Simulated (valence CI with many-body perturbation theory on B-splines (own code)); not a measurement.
**Fm¹⁷⁺: calculated level list**

Level of theory: valence CI with perturbative core correlation (CI+MBPT): five valence electrons over a frozen Dirac-Fock core [Xe] 4f14 5d10, a basis of 7 s, 7 p, 7 d, 7 f, 4 g, 2 h functions for each j, with the one-electron correlation potential Σ1, the two-electron term Σ2, the three-electron term Σ3, Breit, model QED; selected CI, second order for the rest, scaled by the run's own slope (own B-spline code, finite nucleus).

No measured levels were compared; by estimate terms of the open shell hold to a few per cent of their energy, and close levels can change places; configurations with another count of f electrons can be misplaced by thousands of cm⁻¹. Among the levels kept, up to 1500 cm⁻¹ of a level comes from second order outside the variational space, and about a tenth of that is noise between levels of different J, which matters for small intervals.

Levels 1 to 45 of 240, with energies above the lowest level, (5f5/2^3 6s^2) J=9/2. "Leading %" is the weight of the configuration and term that name the level; weights of strongly mixed levels are sums over their largest components and can fall short. In the jj column 3d3/2^4 stands for four electrons in 3d with j = 3/2. Lifetimes count E1, E2, E3, M1 and M2 decay at the calculated energies, and are blank where another channel may lead or the interval is too uncertain; long ones can be off by a factor of two.

| No. | Configuration | Term | J | E (eV) | Leading % | Second component | g | Lifetime | Leading jj |
| --- | --- | --- | --- | --- | --- | --- | --- | --- | --- |
| 1 | 5f3 6s2 | 4I° | 9/2 | 0.0000 | 69 | 23 % 5f3 6s2 2H° | 0.786 |  | 5f5/2^3 6s^2 (88 %) |
| 2 | 5f3 6s2 | 2D° | 3/2 | 1.679 | 32 | 31 % 5f3 6s2 4F° | 0.808 |  | 5f5/2^3 6s^2 (78 %) |
| 3 | 5f3 6s2 | 4I° | 11/2 | 2.473 | 89 | 8 % 5f3 6s2 2H° | 0.976 | 3.74 ms | 5f5/2^2 5f7/2 6s^2 (95 %) |
| 4 | 5f2 6s2 6p | 4I° | 9/2 | 2.586 | 55 | 31 % 5f2 6s2 6p 2H° | 0.822 | 23.8 s | 5f5/2^2 6s^2 6p1/2 (96 %) |
| 5 | 5f3 6s2 | 4G° | 5/2 | 2.973 | 37 | 18 % 5f3 6s2 2F° | 0.756 | 1.69 s | 5f5/2^3 6s^2 (59 %) |
| 6 | 5f3 6s2 | 2G° | 9/2 | 3.759 | 32 | 22 % 5f3 6s2 2H° | 1.011 | 5.05 ms | 5f5/2^2 5f7/2 6s^2 (85 %) |
| 7 | 5f3 6s2 | 4F° | 5/2 | 4.057 | 53 | 18 % 5f2 6s2 6p 4G° | 0.955 | 10.0 ms | 5f5/2^2 5f7/2 6s^2 (57 %) |
| 8 | 5f3 6s2 | 4I° | 13/2 | 4.105 | 68 | 25 % 5f3 6s2 2K° | 1.059 | 14.2 ms | 5f5/2^2 5f7/2 6s^2 (65 %) |
| 9 | 5f3 6s2 | 4S° | 3/2 | 4.143 | 41 | 26 % 5f3 6s2 4F° | 1.373 | 7.78 ms | 5f5/2^2 5f7/2 6s^2 (88 %) |
| 10 | 5f2 6s2 6p | 2G° | 7/2 | 4.302 | 39 | 37 % 5f2 6s2 6p 4H° | 0.841 | 409 ms | 5f5/2^2 6s^2 6p1/2 (93 %) |
| 11 | 5f3 6s2 | 2G° | 7/2 | 4.516 | 41 | 27 % 5f3 6s2 4F° | 1.018 | 22.7 ms | 5f5/2^2 5f7/2 6s^2 (84 %) |
| 12 | 5f3 6s2 | 4G° | 5/2 | 4.840 | 28 | 22 % 5f2 6s2 6p 4G° | 0.792 | 12.6 ms | 5f5/2^2 6s^2 6p1/2 (42 %) |
| 13 | 5f3 6s2 | 4F° | 3/2 | 5.321 | 23 | 23 % 5f2 6s2 6p 2D° | 0.739 | 34.2 ms | 5f5/2^2 6s^2 6p1/2 (51 %) |
| 14 | 5f3 6s2 | 4I° | 15/2 | 5.370 | 46 | 38 % 5f3 6s2 2K° | 1.109 | 49.6 ms | 5f5/2^2 5f7/2 6s^2 (62 %) |
| 15 | 5f3 6s2 | 4G° | 7/2 | 5.426 | 57 | 28 % 5f3 6s2 4F° | 1.077 | 5.44 ms | 5f5/2^2 5f7/2 6s^2 (84 %) |
| 16 | 5f3 6s2 | 2H° | 11/2 | 5.500 | 24 | 20 % 5f2 6s2 6p 4I° | 1.034 | 6.50 ms | 5f5/2^2 5f7/2 6s^2 (43 %) |
| 17 | 5f3 6s2 | 2D° | 5/2 | 6.073 | 31 | 29 % 5f3 6s2 4D° | 1.108 | 5.40 ms | 5f5/2^2 5f7/2 6s^2 (78 %) |
| 18 | 5f2 6s2 6p | 4H° | 9/2 | 6.095 | 20 | 16 % 5f2 6s2 6p 4G° | 1.085 | 8.39 ms | 5f5/2 5f7/2 6s^2 6p1/2 (59 %) |
| 19 | 5f3 6s2 | 2K° | 13/2 | 6.280 | 57 | 30 % 5f3 6s2 4I° | 0.996 | 2.36 ms | 5f5/2 5f7/2^2 6s^2 (67 %) |
| 20 | 5f3 6s2 | 2P° | 1/2 | 6.356 | 52 | 44 % 5f3 6s2 4D° | 0.396 | 3.91 ms | 5f5/2^2 5f7/2 6s^2 (89 %) |
| 21 | 5f2 6s2 6p | 4I° | 11/2 | 6.585 | 30 | 16 % 5f2 6s2 6p 4H° | 1.060 | 2.42 ms | 5f5/2 5f7/2 6s^2 6p1/2 (64 %) |
| 22 | 5f3 6s2 | 4F° | 9/2 | 6.627 | 31 | 13 % 5f2 6s2 6p 2H° | 1.100 | 6.18 ms | 5f5/2 5f7/2 6s^2 6p1/2 (43 %) |
| 23 | 5f3 6s2 | 4D° | 3/2 | 6.714 | 44 | 23 % 5f3 6s2 2D° | 1.006 | 9.93 ms | 5f5/2^2 5f7/2 6s^2 (55 %) |
| 24 | 5f2 6s2 6p | 2G° | 7/2 | 6.807 | 27 | 24 % 5f2 6s2 6p 4G° | 1.046 | 8.17 ms | 5f5/2 5f7/2 6s^2 6p1/2 (88 %) |
| 25 | 5f2 6s2 6p | 4F° | 5/2 | 7.151 | 27 | 16 % 5f2 6s2 6p 4D° | 1.065 | 8.18 ms | 5f5/2 5f7/2 6s^2 6p1/2 (80 %) |
| 26 | 5f3 6s2 | 4G° | 9/2 | 7.294 | 47 | 33 % 5f3 6s2 2H° | 1.069 | 2.49 ms | 5f5/2 5f7/2^2 6s^2 (69 %) |
| 27 | 5f3 6s2 | 4F° | 7/2 | 7.417 | 32 | 31 % 5f3 6s2 2G° | 1.060 | 3.15 ms | 5f5/2 5f7/2^2 6s^2 (73 %) |
| 28 | 5f3 6s2 | 4S° | 3/2 | 7.515 | 34 | 28 % 5f3 6s2 2D° | 1.292 | 2.41 ms | 5f5/2 5f7/2^2 6s^2 (82 %) |
| 29 | 5f3 6s2 | 2L° | 15/2 | 7.567 | 54 | 40 % 5f3 6s2 4I° | 1.050 | 4.25 ms | 5f5/2 5f7/2^2 6s^2 (40 %) |
| 30 | 5f2 6s2 6p | 4D° | 1/2 | 7.692 | 40 | 22 % 5f3 6s2 4D° | 0.400 | 22.8 ms | 5f5/2^2 6s^2 6p1/2 (58 %) |
| 31 | 5f3 6s2 | 2H° | 11/2 | 7.749 | 63 | 21 % 5f3 6s2 2I° | 1.052 | 4.16 ms | 5f5/2 5f7/2^2 6s^2 (65 %) |
| 32 | 5f3 6s2 | 4G° | 9/2 | 7.890 | 16 | 15 % 5f2 6s2 6p 2H° | 1.081 | 2.91 ms | 5f5/2 5f7/2 6s^2 6p1/2 (75 %) |
| 33 | 5f2 6s2 6p | 4G° | 7/2 | 8.081 | 20 | 16 % 5f3 6s2 2G° | 1.080 | 2.29 ms | 5f5/2 5f7/2 6s^2 6p1/2 (69 %) |
| 34 | 5f3 6s2 | 2D° | 5/2 | 8.247 | 62 | 10 % 5f3 6s2 4F° | 1.099 | 3.51 ms | 5f5/2 5f7/2^2 6s^2 (76 %) |
| 35 | 5f2 6s2 6p | 2I° | 13/2 | 8.280 | 25 | 22 % 5f3 6s2 2I° | 1.093 | 7.38 ms | 5f5/2 5f7/2 6s^2 6p1/2 (44 %) |
| 36 | 5f3 6s2 | 4D° | 7/2 | 8.945 | 63 | 10 % 5f3 6s2 2F° | 1.306 | 4.90 ms | 5f5/2 5f7/2^2 6s^2 (51 %) |
| 37 | 5f2 6s2 6p | 4D° | 3/2 | 8.946 | 28 | 18 % 5f2 6s2 6p 2P° | 1.206 | 7.41 ms | 5f5/2 5f7/2 6s^2 6p1/2 (81 %) |
| 38 | 5f3 6s2 | 4D° | 5/2 | 9.023 | 20 | 16 % 5f 6s2 6p2 4G° | 1.008 | 4.56 ms | 5f5/2 6s^2 6p1/2^2 (52 %) |
| 39 | 5f3 6s2 | 4G° | 11/2 | 9.040 | 50 | 22 % 5f3 6s2 2H° | 1.142 | 3.45 ms | 5f5/2 5f7/2^2 6s^2 (79 %) |
| 40 | 5f3 6s2 | 2H° | 9/2 | 9.111 | 57 | 19 % 5f3 6s2 4F° | 1.038 | 2.89 ms | 5f5/2 5f7/2^2 6s^2 (57 %) |
| 41 | 5f2 6s2 6p | 4G° | 11/2 | 9.175 | 44 | 22 % 5f2 6s2 6p 2H° | 1.169 | 3.54 ms | 5f7/2^2 6s^2 6p1/2 (49 %) |
| 42 | 5f2 6s2 6p | 4P° | 1/2 | 9.253 | 43 | 28 % 5f2 6s2 6p 2S° | 1.833 | 14.4 ms | 5f5/2 5f7/2 6s^2 6p1/2 (67 %) |
| 43 | 5f3 6s2 | 2I° | 13/2 | 9.538 | 50 | 19 % 5f2 6s2 6p 2K° | 1.027 | 5.91 ms | 5f5/2 5f7/2^2 6s^2 (66 %) |
| 44 | 5f2 6s2 6p | 4D° | 1/2 | 9.719 | 31 | 27 % 5f3 6s2 4D° | 0.442 | 5.19 ms | 5f5/2 5f7/2^2 6s^2 (46 %) |
| 45 | 5f3 6s2 | 2D° | 3/2 | 9.775 | 46 | 30 % 5f3 6s2 4D° | 1.015 | 1.67 ms | 5f5/2 5f7/2^2 6s^2 (81 %) |

Where two levels of one J and parity lie close, their mixing, g and order are uncertain.

The ionisation energy to 5f2 6s2 3H_4 of the next ion comes out as 336.95 eV (NIST: 351 ± 17 eV (theoretical)). All 240 levels together are meant to be complete up to 37.285 eV.

Cost: the run behind this needed 23 min on one thread of Intel Xeon at 2.3 GHz. The host was shared with other jobs.
